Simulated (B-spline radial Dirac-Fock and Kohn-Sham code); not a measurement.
## Two-hole binding energies of Th¹¹⁺

System: thorium as Th¹¹⁺, configuration [Xe] 4f14 5d10 6s1.

The computed values come from a radial finite-basis atomic code: Dirac-Fock (average of configuration) total-energy differences with a finite nucleus, the Breit interaction including its frequency dependence, and self-energy and vacuum-polarisation corrections. U is the two-hole binding energy less the two single-hole energies, the effective repulsion of the holes after relaxation. Each two-hole energy is an average over J within one jj subconfiguration.

```
          holes  E(a) (eV)  E(b) (eV)  E(ab) (eV)  U (eV)
   1s⁻¹ 3p3/2⁻¹   109810.1     4217.7    114179.8   152.0
   1s⁻¹ 3d5/2⁻¹   109810.1     3498.8    113447.8   139.0
   2s⁻¹ 2p1/2⁻¹    20643.3    19858.6     40808.9   307.1
        2p1/2⁻²    19858.6    19858.6     40134.4   417.2
   2s⁻¹ 2p3/2⁻¹    20643.3    16465.7           ?       ?
2p1/2⁻¹ 2p3/2⁻¹    19858.6    16465.7     36659.2   334.8
2p3/2⁻¹ 3d5/2⁻¹    16465.7     3498.8     20098.8   134.3
        3p1/2⁻²     5001.9     5001.9     10114.9   111.0
        3p3/2⁻²     4217.7     4217.7      8527.8    92.4
        4d3/2⁻²      881.5      881.5      1809.1    46.1
4d3/2⁻¹ 4d5/2⁻¹      881.5      843.8      1771.6    46.3
        4d5/2⁻²      843.8      843.8      1733.0    45.4
        5p3/2⁻²      346.5      346.5       719.3    26.4
        5d5/2⁻²      242.9      242.9       509.5    23.8
```

Question: Give the missing two-hole energy and U.

Answer: E(ab) = 37382.7 eV and U = 273.7 eV.
